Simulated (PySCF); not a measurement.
Computed properties of B(H)(OH)(SMe) (CH₅BOS), SMILES CSBO

CH5BOS, SMILES B(SC)O. Geometry optimised at B3LYP-D3(BJ)/def2-SVP. Other conformers were not sampled. All values are computed for the isolated molecule unless a solvent is named; none is compared with measurement here.

**Structure.** The optimised structure has Cs symmetry. All 21 harmonic modes at B3LYP-D3(BJ)/def2-SVP (PySCF) are real, so it is a minimum. With heavy atoms numbered as in [BH:1]([OH:3])[S:5][CH3:6], the shortest bond between them is B1–O3 at 1.358 Å and the longest S5–C6 at 1.833 Å.

**Vibrations.** The strongest infrared lines (harmonic, unscaled, degenerate partners summed) lie at 1375 cm⁻¹ (178 km/mol, B 49 %, H 33 %, O 15 %), 2598 cm⁻¹ (151 km/mol, H 91 %, B 9 %), 3858 cm⁻¹ (106 km/mol, H 94 %). The softest mode is at 49 cm⁻¹ and the zero-point energy is 41.8 kcal/mol.

**Electronic structure.** r2SCAN/def2-TZVP (PySCF) places the frontier levels at -6.20 and -0.53 eV, a gap of 5.67 eV, and gives a dipole moment of 1.85 D and a mean polarisability of 50.6 bohr³.

**Excitations.** TDA-CAM-B3LYP/def2-SVPD (PySCF) has S1 at 6.12 eV (203 nm, f = 0.002, weak); the most intense of the 10 singlets computed lies at 6.53 eV (f = 0.19). T1 (TDA) is at 5.16 eV, 0.96 eV under S1. No vertical singlet excitation falls in the visible range (under 3.1 eV).

**NMR.** GIAO shifts at PBE0/pcSseg-1 (PySCF) (non-relativistic, atoms alike by connectivity averaged): ¹³C at 15.1 ppm against TMS; ¹H from 2.3 to 5.8 ppm against TMS; ¹¹B at 33.1 ppm against BF3.
